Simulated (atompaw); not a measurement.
# Pseudopotential generation for Sn: PAW (atompaw), PBE, scalar-relativistic.

```json
{
 "Element": "Sn (Z = 50)",
 "Generator": "atompaw 4.2.0.5",
 "Type": "PAW",
 "Functional": "PBE",
 "Relativity": "scalar-relativistic",
 "Frozen core": "[Kr] 4d10",
 "Valence charge": "4",
 "Reference configuration": "5s2 5p1.75 (charge +0.25)",
 "Partial waves": "5s (bound); 5s channel at 0.85 Ry; 5p (bound); 5p channel at 0.25 Ry; 5d channel at 0.45 Ry; 5d channel at 0.85 Ry",
 "Local potential": "bessel scheme, radius 2.85 bohr",
 "Core correction": "smooth core density matched at 2.15 bohr",
 "Augmentation charge": "sinc compensation charge, radius 2.20 bohr; PAW radius 3.00 bohr; waves and projectors: bloechl"
}
```

All-electron outer shells of the reference configuration (PBE, scalar-relativistic, ld1.x):

| shell | level (eV) | outermost node (bohr) | outermost maximum (bohr) |
| --- | --- | --- | --- |
| 4d | -27.67 | 0.39 | 0.88 |
| 5s | -12.24 | 0.98 | 2.01 |
| 5p | -5.22 | 1.09 | 2.52 |

(1) Does the generator finish with these settings?

## Answers

(1) No. atompaw 4.2.0.5 stopped with "atompaw: The overlap operator has at least one negative eigenvalue!": the overlap operator built from these waves and projectors is not positive definite.

Run time: the atompaw run behind this lasted 4.6 s of wall time on one thread of AMD EPYC 7R43. The command was `atompaw < Sn.input > Sn.log`. The host was shared with other jobs, which can slow a run.
